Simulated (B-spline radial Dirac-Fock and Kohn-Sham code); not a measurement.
Au⁺: photoemission with 472 eV photons

System: gold as Au⁺ in the configuration 1s2 2s2 2p6 3s2 3p6 3d10 4s2 4p6 4d10 4f14 5s2 5p6 5d10.

The computed values come from a radial finite-basis atomic code: the independent-particle Dirac-Slater model, thresholds from Dirac-Fock. The asymmetry parameter β is from the dipole term alone. Kinetic energies are from the vacuum level.

The last column is dσ/dΩ = σ/(4π) · [1 + β P₂(cos θ)] at θ = 90° from the polarisation vector of linearly polarised light.

| subshell | electrons | binding (eV) | kinetic (eV) | σ (kb) | β | dσ/dΩ (kb/sr) |
| --- | --- | --- | --- | --- | --- | --- |
| 4d3/2 | 4 | 372.2 | 99.79 | 175 | -0.86 | 19.9 |
| 4d5/2 | 6 | 354.0 | 118.0 | 313 | -0.74 | 34.2 |
| 4f5/2 | 6 | 101.6 | 370.4 | 1570 | 0.55 | 90.6 |
| 4f7/2 | 8 | 97.97 | 374.0 | ? | ? | ? |
| 5s | 2 | 131.1 | 340.9 | 32.8 | 1.74 | 0.341 |
| 5p1/2 | 2 | 91.21 | 380.8 | 21.8 | 0.66 | 1.16 |
| 5p3/2 | 4 | 74.94 | 397.1 | 72.8 | 0.81 | 3.45 |
| 5d3/2 | 4 | 20.07 | 451.9 | 38.4 | 0.28 | 2.63 |
| 5d5/2 | 6 | 18.55 | 453.5 | 58.7 | 0.58 | 3.32 |

Task: What are σ and β for 4f7/2?

Result: σ = 2070 kb, the largest of all subshells and 48 % of the total, and β = 0.58, which gives dσ/dΩ = 117 kb/sr.

Run: 5.2 s of CPU time on 1 thread of Intel(R) Xeon(R) 6975P-C (shared host), peak memory 0.46 GiB.
